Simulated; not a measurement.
All-electron atom: Bk61+ in [Kr] (the NIST ground configuration). All-electron calculation, scalar-relativistic Kohn-Sham, SCAN, spin-polarised, spherical densities, finite nucleus; meta-GGA in the generalised Kohn-Sham scheme; Fermi nuclear charge, rms radius 5.82 fm (estimated from 0.836 A^(1/3) + 0.57 fm). Program: a radial shooting solver on a logarithmic mesh with Libxc functionals.

Radial electron density D(r) = 4 pi r^2 rho(r):

| r (bohr) | D(r) (e/bohr) |
|---|---|
| 0.0007354 | 19.91 |
| 0.0008291 | 23.20 |
| 0.0009349 | 26.96 |
| 0.001054 | 31.24 |
| 0.001179 | 35.74 |
| 0.001329 | 41.14 |
| 0.001499 | 47.17 |
| 0.00169 | 53.84 |
| 0.001905 | 61.15 |
| 0.002131 | 68.51 |
| 0.002403 | 76.93 |
| 0.002709 | 85.78 |
| 0.003055 | 94.91 |
| 0.003417 | 103.5 |
| 0.003852 | 112.5 |
| 0.004343 | 121.0 |
| 0.004897 | 128.6 |
| 0.005521 | 134.9 |
| 0.006176 | 139.3 |
| 0.006963 | 142.2 |
| 0.007851 | 142.9 |
| 0.008852 | 141.5 |
| 0.009901 | 138.6 |
| 0.01116 | 134.3 |
| 0.01259 | 129.8 |
| 0.01419 | 126.2 |
| 0.016 | 124.9 |
| 0.0179 | 127.0 |
| 0.02018 | 133.4 |
| 0.02275 | 144.0 |
| 0.02565 | 157.7 |
| 0.02869 | 171.4 |
| 0.03235 | 183.8 |
| 0.03648 | 190.7 |
| 0.04113 | 189.8 |
| 0.04637 | 180.7 |
| 0.05186 | 167.0 |
| 0.05848 | 151.7 |
| 0.06593 | 141.5 |
| 0.07434 | 140.8 |
| 0.08315 | 149.1 |
| 0.09375 | 162.7 |
| 0.1057 | 172.6 |
| 0.1192 | 170.0 |
| 0.1344 | 151.4 |
| 0.1503 | 123.4 |
| 0.1695 | 91.60 |
| 0.1911 | 67.66 |
| 0.2154 | 55.45 |
| 0.241 | 51.37 |
| 0.2717 | 47.80 |
| 0.3063 | 39.95 |
| 0.3454 | 28.04 |
| 0.3894 | 15.99 |
| 0.4356 | 7.694 |
| 0.4911 | 2.757 |
| 0.5537 | 0.7510 |
| 0.6243 | 0.1514 |
| 0.6983 | 0.02518 |
| 0.7873 | 0.002579 |
| 0.8877 | 0.0001753 |

D(r) has 3 maxima, at r = 0.00773, 0.0383, 0.110 bohr, and minima at 0.0157, 0.0703 bohr, inside which lie 1.81, 10.67 electrons.

Timing: the run behind this took 0.22 s on one thread (processor not recorded).
